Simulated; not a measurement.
Coupled-cluster diagnostics for W(CH)(OH)3 (CH4O3W).

Geometry of the singlet (PBE0-D4/def2-SVP):

```xyz
9

W     0.117   -0.241   -0.257
C    -0.433    0.892    0.952
H    -0.778    1.601    1.709
O    -0.087    0.644   -1.919
H    -0.428    1.536   -2.029
O    -1.004   -1.758   -0.085
H    -1.719   -1.844    0.552
O     1.926   -0.606    0.168
H     2.405   -0.224    0.909
```

In the def2 sets W takes a core potential; there is no spin–orbit coupling. Correlated methods freeze 4 core orbitals; core or outer-core shells of W are correlated, in sets that lack core-valence functions.

**Question.** Estimate the CCSD(T) correlation energy, the shares of MP2 and (T), T1 and the reference's ⟨S²⟩ for: charge 0, singlet, own geometry in def2-TZVP; and the rough time on 4 threads of Intel Xeon 6975P-C on a shared host.

**Answer.** 
```tsv
state	basis	correlation (eV)	MP2 share (%)	(T) share (%)	T1	⟨S²⟩ (pure)	wall time	remarks
charge 0, singlet, own geometry	def2-TZVP	-36.486	98.7	4.7	0.018	0.00 (0.00)	24 s	restricted SCF unstable
```
Customary marks for T1 are 0.02 (closed shells), 0.045 (open shells) and about 0.05 (3d metals). T1 stays under 0.02 throughout.
